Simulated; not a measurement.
Gas-phase electronic energies from the program, PBE0-D4/def2-TZVP geometries. CCSD(T)/CBS is the MP2 limit (def2-TZVPP, def2-QZVPP) plus CCSD(T) − MP2 in def2-TZVPP, frozen cores. Functionals use def2-TZVPP. B3LYP here is the variant with VWN-RPA as its local correlation; programs differ in this. Each species was taken in one conformer, which may not be the lowest.

Consider the formal exchange of groups at the Si–O bond: `O[SiH](O)[SiH](Cl)Cl` + `FC(F)(F)Cl` → `O[SiH](Cl)[SiH](Cl)Cl` + `OC(F)(F)F`.

`O[SiH](O)[SiH](Cl)Cl`:

```xyz
10

O    -1.023    1.597   -0.390
Si   -0.203    0.249   -0.833
O     1.326    0.529   -1.362
Si    0.123   -1.087    1.067
Cl    0.432    0.236    2.623
Cl   -1.573   -2.178    1.453
H    -0.757    2.023    0.429
H    -1.040   -0.368   -1.889
H     1.452    1.031   -2.169
H     1.263   -2.031    1.071
```

`FC(F)(F)Cl`:

```xyz
5

F    -0.133    1.288   -0.381
C    -0.026    0.046    0.056
F    -1.214   -0.363    0.465
F     0.805    0.028    1.083
Cl    0.568   -0.999   -1.224
```

`O[SiH](Cl)[SiH](Cl)Cl`:

Z-matrix (Å, degrees):
```
Si
Cl 1 2.053
Si 1 2.346 2 105.7
O 1 1.635 2 112.0 3 -119.1
H 1 1.478 2 108.6 3 123.8
Cl 3 2.044 1 111.3 2 45.5
Cl 3 2.059 1 105.0 2 -73.4
H 3 1.481 1 115.7 2 168.7
H 4 0.960 1 117.7 2 64.9
```

`OC(F)(F)F`:

Z-matrix (Å, degrees):
```
C
F 1 1.340
F 1 1.319 2 108.6
O 1 1.341 2 112.3 3 -120.0
F 1 1.340 2 106.5 3 116.8
H 4 0.964 1 109.1 2 -59.9
```

(1) Is it downhill or uphill in electronic energy at CCSD(T)/CBS, and by how much? (Estimate.)

(2) What do these levels give: ωB97M-V, PBE0, B3LYP, CCSD(T)/def2-TZVPP, MP2/def2-QZVPP, MP2/CBS(def2)? (Best estimate.)

Largest T1 diagnostic among the species: 0.011.

Answers

(1) The program gave: Downhill: ΔE = -0.50 eV.

(2) The calculation gave: ωB97M-V -0.52, PBE0 -0.56, B3LYP -0.46, CCSD(T)/def2-TZVPP -0.51, MP2/def2-QZVPP -0.50, MP2/CBS(def2) -0.49 eV.

In def2-TZVPP, CCSD(T) changes the Hartree–Fock value by +0.14 eV (the triples alone add +0.02 eV) and MP2 changes it by +0.14 eV. From PBE to PBE0 (25 % exact exchange), in def2-TZVPP and without D4, ΔE moves by −0.09 eV.

Wall-clock times of runs on species here (5 to 10 atoms): PBE0-D4/def2-TZVPP single point (4 runs), 1.3 to 3.1 s each on 2 threads, plus one NVIDIA H100 GPU for 2 of the runs; wB97M-V/def2-TZVPP single point (4 runs), 3.4 to 6.5 s each on 2 threads, plus one NVIDIA H100 GPU for 2 of the runs; CCSD(T)/def2-TZVPP single point (4 runs), 4.1 to 26 s each on 2 threads, plus one NVIDIA H100 GPU for 2 of the runs; PBE0-D4/def2-TZVP vibrational analysis (2 runs), 26 to 60 s each on 2 threads. The processor was AMD EPYC 7R13 (where recorded). Some hosts and some GPUs were shared, and the program was a development build.
